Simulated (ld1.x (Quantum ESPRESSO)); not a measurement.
## Which change was made? (U, TM)

```
Element                 : U
Generator               : ld1.x (Quantum ESPRESSO) 7.5
Type                    : norm-conserving Troullier–Martins (Kleinman–Bylander form)
Functional              : PBE
Relativity              : scalar-relativistic
Frozen core             : [Xe] 4f14
Valence charge          : 24
Reference configuration : 5d10 5f4 6s2 6p6 6d0 7s2 7p0
Partial waves           : 6s (bound): rc 1.70 bohr; 5d (bound): rc 1.25 bohr; 5f (bound): rc 1.20 bohr; 6p (bound): rc 2.20 bohr
Local potential         : the p channel
Core correction         : none
```

Occupied shells without a wave of their own: 7s. They enter only through the test configuration that unscreens the potential.

Cutoffs, loose and tight: the cutoffs (Ry, on a coarse ladder) from which the occupation-weighted sum of valence levels, in a spherical-Bessel basis at the reference potential, stays within 10 and 1 mRy of its value at 400 Ry. They do not see the model core or the augmentation charge, which bear on the density cutoff. Test errors are all-electron minus pseudo excitation energies from the reference, over the configurations 5d10 5f3 6s2 6p6 6d1 7s2 7p0; 5d10 5f3 6s2 6p6 6d1 7s1 7p0; 5d10 5f3 6s2 6p6 6d1 7s0 7p0; 5d9 5f3 6s2 6p6 6d1 7s2 7p0; 5d10 5f2 6s2 6p6 6d0 7s0 7p0; 5d10 5f3 6s2 6p6 6d1 7s0 7p1; 5d10 5f3 6s2 6p6 6d1 7s1 7p1; variants that change the core or the reference have their own tests. The largest error is taken over the tests solved by every variant that gives reliable tests at all, those not shown here included: 5d10 5f2 6s2 6p6 6d0 7s0 7p0; 5d10 5f3 6s2 6p6 6d1 7s0 7p0; 5d10 5f3 6s2 6p6 6d1 7s1 7p0; 5d10 5f3 6s2 6p6 6d1 7s2 7p0; 5d9 5f3 6s2 6p6 6d1 7s2 7p0.

The base gives: outcome: generated, misses its reference levels by 0.23 eV; cutoff, loose: 140 Ry; cutoff, tight: 160 Ry; bound ghosts: none; largest test error (meV): -2581.

**Question.** After one change the result is: outcome: failed: the pseudo-atom did not reach self-consistency. Which change was it?
A. reference 5d10 5f3 6s2 6p6 6d1 7s1.5 7p0.5
B. local potential the s channel
C. fully relativistic

**Answer.** A. The others give: fully relativistic → outcome: generated, misses its reference levels by 6.11 eV; bound ghosts: not determined; largest test error (meV): -2677 | local potential the s channel → outcome: failed: run_pseudo: Errors in PS-KS equation.

Time and hardware: 4 timed runs behind this (2 unconverged or failed) lasted 0.58 to 3.5 s of wall time each, on one thread (processor not recorded).
